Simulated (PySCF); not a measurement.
H₈NSi₃, charge +1, singlet, geometry from GFN2-xTB (a state made from the parent by changing its charge). Base run: HF/6-31G (PySCF).

PySCF was given this input:
```python
from pyscf import gto, scf, solvent

mol = gto.Mole()
mol.atom = '''
    Si   -1.548682    0.901512   -0.064073
    N    -0.109976    0.064019   -0.004550
    Si   -0.015795   -1.760424    0.177840
    Si    1.532064    0.877780   -0.115107
    H    -1.519371    2.345031   -0.197841
    H    -2.796159    0.167105    0.019295
    H     0.742413   -2.203795   -0.984698
    H    -1.413450   -2.188042    0.174039
    H     0.659822   -1.959860    1.453618
    H     2.218322    0.480306    1.107193
    H     1.215687    2.303162   -0.182221
    H     2.116351    0.343808   -1.338759
'''
mol.basis = '6-31g'
mol.charge = 1
mol.spin = 0
mol.verbose = 4
mol.build()

mf = scf.RHF(mol)
mf.kernel()
```

Variants of this job, named by their change:

```tsv
change	ΔE vs base (kJ/mol)	HOMO-LUMO gap (eV)
base	0.00	11.79
model = IEF-PCM; solvent = n-hexane; vdw_scale = 1.4	-88.4	11.91
model = IEF-PCM; solvent = n-hexane; vdw_scale = 1.1	-113.6	12.00
model = IEF-PCM; solvent = dichloromethane	-196.6	12.21
model = IEF-PCM; solvent = toluene	-127.0	12.02
model = C-PCM; solvent = n-hexane	-103.4	12.00
model = IEF-PCM; solvent = n-hexane; vdw_scale = 1.0	-128.8	12.03
model = IEF-PCM; solvent = dimethylsulfoxide	-217.4	12.28
model = IEF-PCM; solvent = 2-propanol	-210.4	12.25
model = ddCOSMO; solvent = n-hexane	-110.6	12.03
model = SS(V)PE; solvent = n-hexane	-99.5	11.97
model = IEF-PCM; solvent = n-hexane; r_probe = 0.5	-85.3	11.91
```

The base is the gas phase, so ΔE is the electrostatic part of solvation at a fixed geometry, without cavity and dispersion terms.
